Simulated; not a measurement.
Db3+, configuration [Rn] 5f14 6d2. Calculated with a radial shooting solver on a logarithmic mesh with Libxc functionals: scalar-relativistic Kohn-Sham, Wu-Cohen GGA, spin-polarised, spherical densities, finite nucleus; open shells are filled with parallel spins first (spin-orbit coupling, left out, can overturn this in heavy ions); Fermi nuclear charge, rms radius 5.96 fm (estimated from 0.836 A^(1/3) + 0.57 fm).

Local quantities along the radius. ELF = 1/(1 + alpha^2) is the electron localisation function; alpha = (tau - tau_W)/tau_unif compares the Pauli kinetic energy density with that of the uniform gas (summed over spins). tau is taken from the large components.

```
   r/bohr * ELF (the largest magnitude, 1, reaches the edge; | marks zero)
0.0004793 |                                                      *
0.0006548 |                                                      *
0.0008874 |                                                      *
 0.001212 |                                                      *
 0.001656 |                                                      *
 0.002245 |                                                      *
 0.003067 |                                                      *
 0.004189 |                                                     *
 0.005723 |                                                    *
 0.007757 |                                               *
   0.0106 |                               *
  0.01448 |                  *
  0.01962 |                       *
   0.0268 |                                     *
  0.03662 |                                        *
  0.04963 |                          *
   0.0678 |                    *
  0.09262 |                                   *
   0.1265 |                               *
   0.1715 |                 *
   0.2343 |                                    *
   0.3201 |                               *
   0.4338 |                *
   0.5926 |                                  *
   0.8096 |                            *
    1.097 |                         *
    1.499 |                            *
    2.048 |                 *
    2.798 |     *
    3.792 |*
     5.18 *
```

On this mesh the ELF has minima near r = 0.014, 0.058, 0.17, 0.43, 0.94 bohr, which separate the shells, and maxima near 0.031 (0.75), 0.11 (0.70), 0.27 (0.70), 0.59 (0.64), 1.5 (0.52).

Self-consistent cycle (total energy in hartree, residual of the potential): 1: -39408.50660, 3e+01; 2: -39440.98132, 2e+01; 3: -39445.09013, 2e+00; 4: -39443.89257, 1e+00; 5: -39444.17200, 3e-01; 6: -39444.19519, 5e-02; 7: -39444.19706, 2e-02; 8: -39444.19716, 3e-03; 9: -39444.19718, 3e-04; 10: -39444.19718, 1e-04; 11: -39444.19718, 7e-06; 12: -39444.19718, 4e-07; 13: -39444.19718, 7e-08; 14: -39444.19718, 3e-08; 15: -39444.19718, 1e-08.

Time and hardware: the run behind this took 0.49 s on one thread of Arm Neoverse N1. The host was shared with other jobs.
